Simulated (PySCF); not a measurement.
Someone meant to run PySCF with M06/3-21G on C₃H₉ClGe, charge +1, doublet, geometry from GFN2-xTB (a state made from the parent by changing its charge; the spin is typed, not shown lowest).

Here is a job for PySCF.
```python
from pyscf import gto, scf, dft

mol = gto.M(
    atom='''
C    -1.50862196    3.08687789   -2.15917046
Ge   -0.13279215    0.05234779   -0.43900834
C     3.09323268   -1.51838774   -1.97531403
C    -2.34445943   -3.16254628   -0.52656083
Cl    0.67178979    0.76736825    3.39233841
H    -1.91428417    2.68851852   -4.13385614
H    -3.23994842    3.69045796   -1.22311546
H    -0.14599501    4.62595594   -2.04743116
H     3.71710128   -3.06891387   -0.78675448
H     2.64759126   -2.15308233   -3.87355099
H     4.46483469    0.00954234   -1.99227765
H    -2.56331913   -3.72867038   -2.48521878
H    -4.13545176   -2.59086866    0.29907911
H    -1.44251433   -4.62899229    0.58791137
''',
    basis='3-21g',
    charge=1,
    spin=1,
    verbose=4,
)

mf = dft.UKS(mol)
mf.xc = 'm06'
mf.kernel()
```

Output, abridged:

```
cycle= 8 E= -2641.17289601815  delta_E= -0.557  |g|= 0.89  |ddm|= 0.372
cycle= 9 E= -2641.43183739812  delta_E= -0.259  |g|= 0.736  |ddm|= 0.222
cycle= 10 E= -2641.49207592004  delta_E= -0.0602  |g|= 0.541  |ddm|= 1.68
cycle= 11 E= -2641.59679171123  delta_E= -0.105  |g|= 0.604  |ddm|= 1.37
cycle= 12 E= -2641.68218451758  delta_E= -0.0854  |g|= 0.561  |ddm|= 1.28
cycle= 13 E= -2641.79005479334  delta_E= -0.108  |g|= 0.401  |ddm|= 0.665
cycle= 14 E= -2641.9535890714  delta_E= -0.164  |g|= 0.195  |ddm|= 0.52
cycle= 15 E= -2641.9740426982  delta_E= -0.0205  |g|= 0.146  |ddm|= 0.244
cycle= 16 E= -2641.99520992836  delta_E= -0.0212  |g|= 0.085  |ddm|= 0.209
cycle= 17 E= -2642.00386592877  delta_E= -0.00866  |g|= 0.0558  |ddm|= 0.185
cycle= 18 E= -2642.00946716107  delta_E= -0.0056  |g|= 0.0309  |ddm|= 0.144
cycle= 19 E= -2642.01229985772  delta_E= -0.00283  |g|= 0.0198  |ddm|= 0.154
cycle= 20 E= -2642.01282889343  delta_E= -0.000529  |g|= 0.0131  |ddm|= 0.0413
cycle= 21 E= -2642.01331087799  delta_E= -0.000482  |g|= 0.00791  |ddm|= 0.0489
cycle= 22 E= -2642.0136496647  delta_E= -0.000339  |g|= 0.0059  |ddm|= 0.0426
cycle= 23 E= -2642.01380442847  delta_E= -0.000155  |g|= 0.00541  |ddm|= 0.0171
cycle= 24 E= -2642.01393519973  delta_E= -0.000131  |g|= 0.00546  |ddm|= 0.0142
cycle= 25 E= -2642.01385197803  delta_E= 8.32e-05  |g|= 0.00543  |ddm|= 0.00908
cycle= 26 E= -2642.01309327636  delta_E= 0.000759  |g|= 0.00495  |ddm|= 0.0867
cycle= 27 E= -2642.01179534189  delta_E= 0.0013  |g|= 0.0056  |ddm|= 0.184
cycle= 28 E= -2642.01172968008  delta_E= 6.57e-05  |g|= 0.00458  |ddm|= 0.0143
cycle= 29 E= -2642.01157561929  delta_E= 0.000154  |g|= 0.00561  |ddm|= 0.0355
cycle= 30 E= -2642.01045762357  delta_E= 0.00112  |g|= 0.0121  |ddm|= 0.229
cycle= 31 E= -2642.00999871571  delta_E= 0.000459  |g|= 0.0129  |ddm|= 0.0939
cycle= 32 E= -2642.00977376846  delta_E= 0.000225  |g|= 0.0148  |ddm|= 0.0328
cycle= 33 E= -2642.01025021168  delta_E= -0.000476  |g|= 0.0115  |ddm|= 0.0739
cycle= 34 E= -2642.01072687934  delta_E= -0.000477  |g|= 0.00713  |ddm|= 0.0918
cycle= 35 E= -2642.01096136836  delta_E= -0.000234  |g|= 0.00519  |ddm|= 0.0497
cycle= 36 E= -2642.01118787278  delta_E= -0.000227  |g|= 0.00488  |ddm|= 0.0516
cycle= 37 E= -2642.01140903569  delta_E= -0.000221  |g|= 0.00464  |ddm|= 0.051
cycle= 38 E= -2642.01138349655  delta_E= 2.55e-05  |g|= 0.00454  |ddm|= 0.00889
cycle= 39 E= -2642.01108313883  delta_E= 0.0003  |g|= 0.00514  |ddm|= 0.0725
cycle= 40 E= -2642.0108154632  delta_E= 0.000268  |g|= 0.00542  |ddm|= 0.0791
cycle= 41 E= -2642.01080234475  delta_E= 1.31e-05  |g|= 0.00438  |ddm|= 0.00997
cycle= 42 E= -2642.01092172132  delta_E= -0.000119  |g|= 0.00533  |ddm|= 0.0369
cycle= 43 E= -2642.01129672729  delta_E= -0.000375  |g|= 0.00433  |ddm|= 0.104
cycle= 44 E= -2642.01053951624  delta_E= 0.000757  |g|= 0.00556  |ddm|= 0.176
cycle= 45 E= -2642.01104104781  delta_E= -0.000502  |g|= 0.00305  |ddm|= 0.114
cycle= 46 E= -2642.01121460116  delta_E= -0.000174  |g|= 0.00282  |ddm|= 0.0485
cycle= 47 E= -2642.01133452808  delta_E= -0.00012  |g|= 0.00283  |ddm|= 0.0332
cycle= 48 E= -2642.01155642342  delta_E= -0.000222  |g|= 0.00344  |ddm|= 0.0611
cycle= 49 E= -2642.01142200991  delta_E= 0.000134  |g|= 0.00276  |ddm|= 0.0344
cycle= 50 E= -2642.01125302816  delta_E= 0.000169  |g|= 0.00261  |ddm|= 0.043
SCF not converged.
SCF energy = -2642.01125302816 after 50 cycles  <S^2> = 2.5366921  2S+1 = 3.3386776
```

Task: Diagnose this run.

Result: Coordinates in bohr were typed where the program reads ångström. The run doesn't converge: `SCF not converged.`. Mend: convert the coordinates to ångström or declare the unit.
```diff
     atom='''
-C    -1.50862196    3.08687789   -2.15917046
-Ge   -0.13279215    0.05234779   -0.43900834
-C     3.09323268   -1.51838774   -1.97531403
-C    -2.34445943   -3.16254628   -0.52656083
-Cl    0.67178979    0.76736825    3.39233841
-H    -1.91428417    2.68851852   -4.13385614
-H    -3.23994842    3.69045796   -1.22311546
-H    -0.14599501    4.62595594   -2.04743116
-H     3.71710128   -3.06891387   -0.78675448
-H     2.64759126   -2.15308233   -3.87355099
-H     4.46483469    0.00954234   -1.99227765
-H    -2.56331913   -3.72867038   -2.48521878
-H    -4.13545176   -2.59086866    0.29907911
-H    -1.44251433   -4.62899229    0.58791137
+C    -0.798328    1.633505   -1.142584
+Ge   -0.070271    0.027701   -0.232313
+C     1.636868   -0.803496   -1.045291
+C    -1.240635   -1.673547   -0.278644
+Cl    0.355496    0.406074    1.795148
+H    -1.012996    1.422703   -2.187542
+H    -1.714507    1.952906   -0.647245
+H    -0.077257    2.447950   -1.083454
+H     1.967005   -1.623999   -0.416333
+H     1.401045   -1.139362   -2.049795
+H     2.362689    0.005050   -1.054268
+H    -1.356450   -1.973127   -1.315121
+H    -2.188387   -1.371029    0.158266
+H    -0.763346   -2.449557    0.311109
 ''',
```
The mended run converges to -2643.61592 Eh.
